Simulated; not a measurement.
Calculated with an electronic-structure code (gas phase, PBE0-D4/def2-TZVP geometries, no zero-point term in ΔE). CCSD(T)/CBS adds triple-zeta CCSD(T) − MP2 to the extrapolated MP2 energy (def2 sets, frozen cores). DFT in def2-TZVPP. B3LYP here is the variant with VWN-RPA as its local correlation; programs differ in this. Each species was taken in one conformer, which may not be the lowest.

Reaction (formal exchange of groups at a B–C bond): `C#CB(C)CCl` + `COC(F)F` → `C#CB(C)F` + `COC(F)CCl`

| level | ΔE (kJ/mol) | difference from CCSD(T)/CBS |
| --- | --- | --- |
| r2SCAN-D4 | -139.8 | 10.0 |
| PBE0-D4 | -138.3 | 11.5 |
| B3LYP-D4 | -144.3 | 5.5 |
| ωB97X-V | -145.0 | 4.8 |
| ωB97M-V | -145.3 | 4.5 |
| B2PLYP | -148.6 | 1.2 |
| PBE | -137.9 | 11.9 |
| B3LYP | -147.6 | 2.2 |
| SCS-MP2/def2-TZVPP | -149.1 | 0.7 |
| CCSD/def2-TZVPP | -148.2 | 1.6 |
| CCSD(T)/def2-TZVPP | -146.4 | 3.4 |
| HF/def2-QZVPP | -150.7 | -0.9 |
| MP2/def2-QZVPP | -150.3 | -0.5 |
| HF/CBS(def2) | -150.8 | -1.0 |
| MP2/CBS(def2) | -151.5 | -1.7 |
| CCSD/CBS(def2) | -151.5 | -1.7 |
| CCSD(T)/CBS | -149.8 | 0 |

Largest T1 diagnostic among the species: 0.013.

The D4 term adds +3.2 kJ/mol with B3LYP and +1.8 kJ/mol with PBE0; it sums over pairs of atoms, weighted by their polarisabilities, and B3LYP, whose exchange is more repulsive, gets the larger term.

CCSD(T)/CBS has its own doubt, a few kJ/mol and more with outer-core shells, so smaller differences from it don't rank the levels.

Wall-clock times of runs on species here (9 to 12 atoms): PBE0-D4/def2-TZVPP single point (4 runs), 2.1 to 4.1 s each on 2 to 4 threads; CCSD(T)/def2-TZVPP single point (4 runs), 2.6 s to 6.1 min each on 2 to 4 threads, plus one NVIDIA H100 GPU for one of the runs. They ran on various AMD EPYC and Arm Neoverse processors (where recorded). Some hosts and some GPUs were shared with other jobs. The program was a development build.
